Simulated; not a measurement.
A set of 12 reactions (substitution), with CCSD(T)/CBS values in kJ/mol:

```
                                                                              reaction     ΔE
                                      `N=C(F)S[SiH2]N` + HCl → `N=C(F)Cl` + `N[SiH2]S`   23.9
                      `C#C[Si](F)(Cl)Cl` + `O[SiH2]F` → `C#CO[SiH2]F` + `F[SiH](Cl)Cl`  144.9
        `C[SiH2]C(F)S` + `[NH2][GeH]([F])[Cl]` → `C[NH][GeH]([F])[Cl]` + `FC([SiH3])S`   86.5
                            `CC(C)(C)I` + `C[O][GaH][OH]` → `C[O][GaH][O]C` + `CC(C)I`   74.1
`CC[O][Al]([F])[F]` + `[NH2][Al]([F])[Br]` → `C[NH][Al]([F])[Br]` + `C[O][Al]([F])[F]`   57.5
                            `[CH3][In]([Cl])[Cl]` + `NBBr` → `CNBBr` + `[Cl][InH][Cl]`   68.8
                            `CSSC` + `[SiH3][O][Mg][SH]` → `C[S][Mg][O][SiH3]` + `CSS`   35.4
                               `C=[CH][GaH][GeH3]` + `C=N` → `C=CN=C` + `[GaH2][GeH3]`   35.6
                                `[NH2][Zn][O]CF` + `O=CO` → `O=COCF` + `[NH2][Zn][OH]`   22.6
                                                     `BOCCO` + `NCN` → `NCNCO` + `BOC`    4.9
                                         `CB(C)CS` + `OB[SiH3]` → `[SiH3]BOCS` + `CBC`   97.5
                              `CSC(C)(C)C` + `[F][Sn][SH]` → `C[S][Sn][F]` + `CSC(C)C`   24.0
```

Calculated with an electronic-structure code (gas phase, PBE0-D4/def2-TZVP geometries, no zero-point term in ΔE). CBS: MP2 limit from def2 TZ/QZ plus the TZ coupled-cluster correction, frozen cores. This one scheme is used for every species. DFT in def2-TZVPP. B3LYP here is the variant with VWN-RPA as its local correlation; programs differ in this. Elements past krypton have def2 core potentials. For Br, Ga, Ge, I, In, Mg, Sn outer-core shells are correlated without core-valence functions, which leaves a few kJ/mol of doubt a bond. Scalar relativity is left out up to krypton. Each species was taken in one conformer, which may not be the lowest. Close contacts that the SMILES don't draw, and that count in the energies: S···B 2.35 Å in `CB(C)CS`.

Problem. Give the mean, mean absolute and largest difference (level minus CCSD(T)/CBS, kJ/mol) for: PBE-D4, r2SCAN-D4, B3LYP-D4, ωB97X-V, ωB97M-V, PBE, PBE0, HF/def2-TZVPP, SCS-MP2/def2-TZVPP, CCSD/def2-TZVPP, CCSD(T)/def2-TZVPP, HF/def2-QZVPP, MP2/def2-QZVPP, SCS-MP2/def2-QZVPP. (Estimate.)

Solution. The program gave:
```tsv
level	mean	mean absolute	largest
PBE-D4	-6.4	6.7	-19.3
r2SCAN-D4	-3.6	5.0	-17.6
B3LYP-D4	-6.7	7.1	-14.4
ωB97X-V	-5.4	6.1	-15.7
ωB97M-V	-2.5	3.6	-9.5
PBE	-8.3	8.5	-22.1
PBE0	-6.5	7.2	-19.2
HF/def2-TZVPP	-10.3	12.7	-32.2
SCS-MP2/def2-TZVPP	-1.3	1.7	-4.0
CCSD/def2-TZVPP	-2.1	3.0	-5.7
CCSD(T)/def2-TZVPP	-1.1	1.9	2.9
HF/def2-QZVPP	-10.6	13.0	-33.0
MP2/def2-QZVPP	3.2	4.0	9.0
SCS-MP2/def2-QZVPP	-0.7	1.3	-2.7
```

The largest T1 diagnostic in the set is 0.017, for `[NH2][Zn][OH]` (customary mark 0.02).

CCSD(T)/CBS is a level of theory with its own doubt, and the functionals carry their triple-zeta basis error, so these figures describe this set and don't rank the functionals.

Wall-clock times of runs on species here (2 to 18 atoms): PBE-D4/def2-TZVPP single point (48 runs), 0.25 to 14 s each on 2 to 4 threads, plus one NVIDIA H100 GPU for 2 of the runs; B3LYP-D4/def2-TZVPP single point (48 runs), 0.25 to 17 s each on 2 to 4 threads, plus one NVIDIA H100 GPU for 2 of the runs; wB97X-V/def2-TZVPP single point (48 runs), 0.6 to 36 s each on 2 to 4 threads, plus one NVIDIA H100 GPU for 2 of the runs; MP2/def2-QZVPP single point (40 runs), 5 to 77 s each on 2 to 4 threads, plus one NVIDIA H100 GPU for 4 of the runs; CCSD(T)/def2-QZVPP single point (6 runs), 0.95 s to 8 min each on 2 to 4 threads, plus one NVIDIA H100 GPU for 2 of the runs; PBE0-D4/def2-TZVP vibrational analysis (42 runs), 1.5 s to 9.3 min each on 2 to 4 threads, plus one NVIDIA H100 GPU for 5 of the runs. They ran on various AMD EPYC, Arm Neoverse and Intel Xeon processors (where recorded). Some hosts and some GPUs were shared, and the program was a development build.
